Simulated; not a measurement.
Tetraazaporphyrin complexes: binding per atom (eV) at several levels, gas phase, relaxed structures. Core potentials for Ag, Rh in the def2 sets, no spin–orbit coupling. Binding counts from free atoms in the multiplicity of their measured ground term, without zero-point energy. Singlets are spin-restricted. Names give formal oxidation states. A dash marks a value that wasn't run or was left out as unsound. The structures are stationary points that may keep the symmetry of their start. Remarks come from the PBE and PBE0 runs and from stability tests at other levels; not every state was tested.

```tsv
species	state	geometry	PBE-D4/def2-SVP	PBE-D4/def2-TZVP	r2SCAN-D4/def2-TZVP	PBE0-D4/def2-TZVP	remarks
Ag tetraazaporphyrin (C16H8AgN8)	doublet	PBE-D4/def2-SVP	5.71	5.60	–	5.37	–
Ca tetraazaporphyrin (C16H8CaN8)	singlet	PBE-D4/def2-SVP	5.82	5.70	5.42	5.49	–
RhCl tetraazaporphyrin (C16H8ClN8Rh)	singlet	PBE-D4/def2-SVP	5.77	5.66	5.36	5.43	restricted SCF unstable in HF
CoCl tetraazaporphyrin (C16H8ClCoN8)	singlet	PBE-D4/def2-SVP	5.78	5.65	5.35	5.40	restricted SCF unstable in HF
```

Task: Estimate the column for PBE0-D4/def2-SVP.

Result: Ag tetraazaporphyrin (C16H8AgN8) 5.48; Ca tetraazaporphyrin (C16H8CaN8) 5.60; RhCl tetraazaporphyrin (C16H8ClN8Rh) 5.53; CoCl tetraazaporphyrin (C16H8ClCoN8) 5.52.

Cost: 49 timed runs behind this (inputs of 33 to 34 atoms) took 2.6 s to 2.5 min of wall time each (median 19 s), on 2 to 8 threads of AMD EPYC 7R13 or AMD EPYC 7R43, plus one NVIDIA H100 GPU for 44 of the runs. The hosts and some GPUs were shared with other jobs. The program was a development build.
